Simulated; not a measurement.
A made-up structure of C$_{3}$H$_{3}$Si (charge -1), singlet:

```tsv
atom	x (Å)	y (Å)	z (Å)
C1	0.4129	-1.2981	-0.9852
Si2	-0.4202	-1.2705	1.1592
C3	0.2153	-0.0657	-0.1532
C4	-0.3098	1.1353	-0.4233
H5	1.0811	-0.3689	-0.7419
H6	-1.1745	1.5126	0.1188
H7	0.0998	1.7892	-1.1933
```

It is relaxed with PBE-D4/def2-SVPD and then PBE0-D4/def2-TZVPD. Atoms count as bonded within 1.22 times the sum of their covalent radii (H–H: 0.88 Å). The end point is not checked to be a true minimum.

(1) Does its bonding change? (Judge from chemistry; the calculation decides.)

## Answers

(1) By the calculation: Yes. Formed: C1–Si2; broken: C3–H5.

Where it ends: The first stage lowers the energy by 5.18 eV in 17 steps. It ends as C₃H₃Si ([CH2][C]1[CH][Si]1), total charge -1:
```csv
atom,x (Å),y (Å),z (Å)
C1,0.6297,-1.0224,-0.5151
Si2,-0.3447,-1.6095,0.8244
C3,-0.1757,0.0420,-0.0666
C4,-0.4495,1.3443,-0.3139
H5,1.3721,-1.1138,-1.3067
H6,-1.1815,1.8974,0.2704
H7,0.0542,1.8960,-1.1116
```

Labels in which every atom is bracketed show which atoms are joined, not bond orders.

For scale, one of the runs: PBE0-D4/def2-TZVPD relaxation, 181 basis functions, launched by `dft run in.yaml --threads 2 --pin off --events-out ev --progress --plain --max-ram 4352MiB`. Hardware: 2 CPU threads of an Intel Xeon 6975P-C, shared host. Wall time about 15 s.
